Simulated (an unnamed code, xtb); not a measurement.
Molecule: MoH$_{3}$, charge 0, multiplicity 4. The spin state was set by rule; other spins were not relaxed. SMILES: [MoH3]

Atoms: Mo1, H2, H3, H4. Bonds: Mo1-H2, Mo1-H3, Mo1-H4.

Optimised bond lengths (Å) and angles (degrees) at several levels: GFN1-xTB with xtb; SVWN5/def2-TZVP with the unnamed code; PBE/def2-TZVP with the unnamed code; B3LYP-D3(BJ)/def2-TZVP with the unnamed code; MP2/def2-TZVP with the unnamed code.

```tsv
coordinate	GFN1-xTB	SVWN5/def2-TZVP	PBE/def2-TZVP	B3LYP-D3(BJ)/def2-TZVP	MP2/def2-TZVP
Mo1-H2	1.666	1.691	1.700	1.702	1.689
H2-Mo1-H3	120.0	107.1	108.1	107.9	106.1
```
